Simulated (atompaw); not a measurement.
**silicon: PAW (atompaw) pseudisation with PBEsol, non-relativistic reference atom.**

* Element: Si (Z = 14)
* Generator: atompaw 4.2.0.5
* Type: PAW
* Functional: PBEsol
* Relativity: non-relativistic
* Frozen core: [Ne]
* Valence charge: 4
* Reference configuration: 3s2 3p2
* Partial waves: 3s (bound): rc 2.00 bohr; 3s channel at 4.05 Ry: rc 2.00 bohr; 3p (bound): rc 2.00 bohr; 3p channel at 0.8 Ry: rc 1.60 bohr; 3d channel at 0.2 Ry: rc 1.85 bohr
* Local potential: troulliermartins scheme with l = 3 at 0 Ry, radius 1.55 bohr
* Core correction: smooth core density matched at 1.30 bohr
* Augmentation charge: besselshape compensation charge, radius 1.60 bohr; PAW radius 2.00 bohr; waves and projectors: custom rrkj vanderbiltortho

All-electron outer shells of the reference configuration (PBEsol, non-relativistic, ld1.x):

```
shell  level (eV)  outermost node (bohr)  outermost maximum (bohr)
   2p      -95.46                      –                      0.39
   3s      -10.72                   0.72                      1.80
   3p       -4.07                   0.72                      2.17
```

**Question.** Estimate the cutoffs (Ry, on a coarse ladder) from which the occupation-weighted sum of valence levels, in a spherical-Bessel basis at the reference potential, stays within 10 and 1 mRy of its value at 400 Ry.

**Answer.** 10 Ry and 15 Ry.

**Question.** What does a ghost test show?

**Answer.** No extra level below or beside the all-electron valence levels (s, p, d, f tested).

**Question.** Is the overlap operator S = 1 + Σ q|β⟩⟨β| positive definite (Bessel basis up to 400 Ry)?

**Answer.** Yes: its lowest eigenvalue is 0.70 (s channel).

**Question.** Which valence shell sets the plane-wave cutoff?

**Answer.** 3p: its level needs 12 Ry to come within 1 mRy, against 6 Ry for 3s.

Timing: the atompaw run behind this needed 1.1 s of wall time on one thread (processor not recorded).
